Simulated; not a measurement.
All-electron atom: the copper ion Cu4+ in [Ar] 3d7 (the NIST ground configuration).

Method: scalar-relativistic Kohn-Sham, LDA (Slater exchange, Perdew-Wang correlation), spin-unpolarised, spherical densities, finite nucleus; Fermi nuclear charge, rms radius 3.8823 fm; computed with a radial shooting solver on a logarithmic mesh with Libxc functionals.

Energy parts (eV):
total: -44830.657
kinetic: 45484.149
electron-nucleus: -106276.983
Hartree: 17668.841
exchange-correlation: -1706.664

Orbitals (lengths in bohr, moments of r in powers of bohr; r(max) is where P^2 peaks; r(90%) holds 90 % of the orbital's charge):
| orbital | occ. | eigenvalue (eV) | r(90%) | <r^4> | r(max) | <r> |
|---|---|---|---|---|---|---|
| 1s | 2 | -8904.430 | 0.0933 | 0.00003457 | 0.03417 | 0.05221 |
| 2s | 2 | -1132.858 | 0.365 | 0.007459 | 0.1970 | 0.2357 |
| 2p | 6 | -988.7673 | 0.338 | 0.005548 | 0.1582 | 0.2067 |
| 3s | 2 | -183.2239 | 1.05 | 0.5118 | 0.6102 | 0.7005 |
| 3p | 6 | -140.5352 | 1.11 | 0.6572 | 0.6132 | 0.7266 |
| 3d | 7 | -71.2568 | 1.34 | 1.419 | 0.5740 | 0.8046 |
| 4s | 0 | -48.1211 | 2.73 | 23.77 | 1.706 | 1.889 |
| 4p | 0 | -38.2175 | 3.09 | 38.65 | 1.901 | 2.120 |
| 4d | 0 | -24.2182 | 4.11 | 118.8 | 2.488 | 2.773 |
| 4f | 0 | -14.9657 | 5.71 | 436.9 | 3.359 | 3.856 |

The highest occupied level is 3d at -71.257 eV. For comparison, the ionisation energy in NIST's Atomic Spectra Database is 80 eV (semi-empirical). In exact Kohn-Sham theory the highest level is minus the ionisation energy, but local and semilocal functionals leave it too shallow, through self-interaction and a potential that decays too fast; potentials with the right tail come closer. The density falls to 0.001 e/bohr^3 at r = 2.43 bohr. The electron density at the nucleus is 2.229e+04 e/bohr^3 (large components only).

Beside tabulated values, note that spin-unpolarised runs miss the spin-polarisation part of the exchange energy of open shells.

The calculation behind this took 0.07 s (wall time) on one thread (processor not recorded).
